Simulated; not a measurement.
Program: an electronic-structure code.

input.yaml

```yaml
crystal:
  periodic: [false, false, false]
  atoms:
    - { symbol: B, position_ang: [-0.73933, 0.99923, -0.75062] }
    - { symbol: C, position_ang: [0.080442, 0.446084, 0.218399] }
    - { symbol: C, position_ang: [0.429809, -0.966054, 0.341341] }
    - { symbol: O, position_ang: [1.147198, -1.413551, 1.198809] }
    - { symbol: H, position_ang: [-1.428914, 1.47513, -1.562936] }
    - { symbol: H, position_ang: [0.518401, 1.093454, 0.968682] }
    - { symbol: H, position_ang: [-0.007627, -1.634293, -0.413686] }
basis:
  gaussian: { orbitals: "6-31G*" }
hamiltonian:
  xc: { name: BHLYP }
neb:
  order_check: false
  images: 6
  f_tol: 0.05
  max_iterations: 8
  climbing: false
  final_atoms:
    - { symbol: B, position_ang: [-0.72894469, 0.94552835, -0.7494623] }
    - { symbol: C, position_ang: [0.10596345, 0.48973172, 0.26335912] }
    - { symbol: C, position_ang: [0.42233596, -0.93205938, 0.33969465] }
    - { symbol: O, position_ang: [0.00693393, -1.77040197, -0.42608434] }
    - { symbol: H, position_ang: [-1.42884718, 1.34035835, -1.59546726] }
    - { symbol: H, position_ang: [0.53425336, 1.14998769, 1.00289305] }
    - { symbol: H, position_ang: [1.08828418, -1.22314477, 1.16505608] }
  initial_path:
    images:
      - { positions_ang: [[-0.73933, 0.99923, -0.75062], [0.080442, 0.446084, 0.218399], [0.429809, -0.966054, 0.341341], [1.147198, -1.413551, 1.198809], [-1.428914, 1.47513, -1.562936], [0.518401, 1.093454, 0.968682], [-0.007627, -1.634293, -0.413686]] }
      - { positions_ang: [[-0.77864723, 1.00538799, -0.71764375], [0.1083895, 0.44326499, 0.17245187], [0.42867722, -0.96605406, 0.34876712], [0.83186353, -1.44866314, 1.24473065], [-1.5220212, 1.4773678, -1.46133887], [0.64753609, 1.08481545, 0.82304811], [0.28418109, -1.59611903, -0.41002613]] }
      - { positions_ang: [[-0.81796446, 1.01154597, -0.68466751], [0.13633699, 0.44044597, 0.12650474], [0.42754545, -0.96605412, 0.35619325], [0.51652905, -1.48377529, 1.2906523], [-1.61512841, 1.4796056, -1.35974173], [0.77667119, 1.0761769, 0.67741422], [0.57598918, -1.55794505, -0.40636626]] }
      - { positions_ang: [[-0.85728168, 1.01770396, -0.65169126], [0.16428449, 0.43762696, 0.08055761], [0.42641367, -0.96605418, 0.36361937], [0.20119458, -1.51888743, 1.33657394], [-1.70823561, 1.48184341, -1.2581446], [0.90580628, 1.06753836, 0.53178032], [0.86779728, -1.51977108, -0.40270639]] }
      - { positions_ang: [[-0.85579807, 1.0100323, -0.65152588], [0.16793041, 0.44386235, 0.08698048], [0.42534609, -0.9611978, 0.36338418], [0.03829971, -1.56986614, 1.10444632], [-1.70822606, 1.46259031, -1.26279192], [0.90807091, 1.0756146, 0.53666762], [1.02435602, -1.46103561, -0.1771718]] }
      - { positions_ang: [[-0.81351361, 0.98853098, -0.68417135], [0.14727476, 0.45915214, 0.14577336], [0.42434272, -0.951485, 0.35548767], [0.02784445, -1.63671142, 0.59426943], [-1.61509977, 1.42184633, -1.3736837], [0.78346506, 1.10040563, 0.69207609], [1.0456654, -1.38173867, 0.27023749]] }
      - { positions_ang: [[-0.77122915, 0.96702967, -0.71681682], [0.1266191, 0.47444193, 0.20456624], [0.42333934, -0.94177219, 0.34759116], [0.01738919, -1.70355669, 0.08409254], [-1.52197347, 1.38110234, -1.48457548], [0.65885921, 1.12519666, 0.84748457], [1.06697479, -1.30244172, 0.71764679]] }
      - { positions_ang: [[-0.72894469, 0.94552835, -0.7494623], [0.10596345, 0.48973172, 0.26335912], [0.42233596, -0.93205938, 0.33969465], [0.00693393, -1.77040197, -0.42608434], [-1.42884718, 1.34035835, -1.59546726], [0.53425336, 1.14998769, 1.00289305], [1.08828418, -1.22314477, 1.16505608]] }
  spring: -5.0
```

Launched with:

```bash
$ dft run input.yaml --threads 1 --pin off --max-ram 2048MiB --backend cpu --events-out ev --progress --plain --runs-dir out
```

Problem. What does the program answer?

Solution. The input was rejected before any iteration.

```
Error: invalid value for `neb.spring`: must be finite and > 0; got -5 eV/Å²
```

Timing: the BHLYP/6-31G* path search behind this (7 atoms in its input) lasted 0.02 s of wall time on one thread of Arm Neoverse V2. The host was shared, and the program was a development build.
